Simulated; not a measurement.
Consider the formal exchange of groups at the Sn–Si bond: `C[Si](F)(F)[SnH3]` + `CI` → `[SnH3][I]` + `C[Si](C)(F)F`.

Gas-phase electronic energies from the program, PBE0-D4/def2-TZVP geometries. CCSD(T)/CBS is the MP2 limit (def2-TZVPP, def2-QZVPP) plus CCSD(T) − MP2 in def2-TZVPP, frozen cores. DFT in def2-TZVPP. B3LYP here is the variant with VWN-RPA as its local correlation; programs differ in this. def2 core potentials past Kr. For I, Sn outer-core shells are correlated without core-valence functions, which leaves a few kJ/mol of doubt a bond.

```json
{"level": "PBE-D4", "ΔE (kcal/mol)": "-34.9", "difference from CCSD(T)/CBS": "3.6"}
{"level": "r2SCAN-D4", "ΔE (kcal/mol)": "-39.0", "difference from CCSD(T)/CBS": "-0.5"}
{"level": "PBE0-D4", "ΔE (kcal/mol)": "-37.7", "difference from CCSD(T)/CBS": "0.8"}
{"level": "B3LYP-D4", "ΔE (kcal/mol)": "-37.3", "difference from CCSD(T)/CBS": "1.2"}
{"level": "ωB97X-V", "ΔE (kcal/mol)": "-38.5", "difference from CCSD(T)/CBS": "0.0"}
{"level": "ωB97M-V", "ΔE (kcal/mol)": "-39.1", "difference from CCSD(T)/CBS": "-0.6"}
{"level": "B2PLYP", "ΔE (kcal/mol)": "-38.3", "difference from CCSD(T)/CBS": "0.2"}
{"level": "PBE", "ΔE (kcal/mol)": "-35.1", "difference from CCSD(T)/CBS": "3.4"}
{"level": "r2SCAN", "ΔE (kcal/mol)": "-39.1", "difference from CCSD(T)/CBS": "-0.6"}
{"level": "PBE0", "ΔE (kcal/mol)": "-37.9", "difference from CCSD(T)/CBS": "0.6"}
{"level": "B3LYP", "ΔE (kcal/mol)": "-37.6", "difference from CCSD(T)/CBS": "0.9"}
{"level": "HF/def2-TZVPP", "ΔE (kcal/mol)": "-43.7", "difference from CCSD(T)/CBS": "-5.2"}
{"level": "MP2/def2-TZVPP", "ΔE (kcal/mol)": "-38.9", "difference from CCSD(T)/CBS": "-0.4"}
{"level": "SCS-MP2/def2-TZVPP", "ΔE (kcal/mol)": "-38.3", "difference from CCSD(T)/CBS": "0.2"}
{"level": "CCSD/def2-TZVPP", "ΔE (kcal/mol)": "-38.1", "difference from CCSD(T)/CBS": "0.4"}
{"level": "CCSD(T)/def2-TZVPP", "ΔE (kcal/mol)": "-37.2", "difference from CCSD(T)/CBS": "1.3"}
{"level": "HF/def2-QZVPP", "ΔE (kcal/mol)": "-43.9", "difference from CCSD(T)/CBS": "-5.4"}
{"level": "MP2/def2-QZVPP", "ΔE (kcal/mol)": "-39.8", "difference from CCSD(T)/CBS": "-1.3"}
{"level": "SCS-MP2/def2-QZVPP", "ΔE (kcal/mol)": "-39.2", "difference from CCSD(T)/CBS": "-0.7"}
{"level": "HF/CBS(def2)", "ΔE (kcal/mol)": "-43.9", "difference from CCSD(T)/CBS": "-5.4"}
{"level": "MP2/CBS(def2)", "ΔE (kcal/mol)": "-40.3", "difference from CCSD(T)/CBS": "-1.8"}
{"level": "CCSD/CBS(def2)", "ΔE (kcal/mol)": "-39.4", "difference from CCSD(T)/CBS": "-0.9"}
{"level": "CCSD(T)/CBS", "ΔE (kcal/mol)": "-38.5", "difference from CCSD(T)/CBS": "0"}
```

Largest T1 diagnostic among the species: 0.013.

In def2-TZVPP, CCSD(T) changes the Hartree–Fock value by +6.5 kcal/mol (the triples alone add +0.9 kcal/mol) and MP2 changes it by +4.8 kcal/mol. From PBE to PBE0 (25 % exact exchange), in def2-TZVPP and without D4, ΔE moves by −2.8 kcal/mol.

CCSD(T)/CBS has its own doubt, a few kJ/mol and more with outer-core shells, so smaller differences from it don't rank the levels.

Wall-clock times of runs on species here (5 to 11 atoms): PBE-D4/def2-TZVPP single point (4 runs), 0.65 to 4.3 s each on 2 to 4 threads; B3LYP-D4/def2-TZVPP single point (4 runs), 0.8 to 9.1 s each on 2 to 4 threads; B97M-V/def2-TZVPP single point (3 runs), 2.4 to 8 s each on 4 threads; wB97M-V/def2-TZVPP single point (4 runs), 2.6 to 20 s each on 2 to 4 threads; CCSD(T)/def2-TZVPP single point (4 runs), 3.2 s to 2.7 min each on 2 to 4 threads, plus one NVIDIA H100 GPU for one of the runs; CCSD(T)/def2-QZVPP single point, 63 s on 4 threads. They ran on various AMD EPYC and Arm Neoverse processors. The hosts and some GPUs were shared with other jobs. The program was a development build.
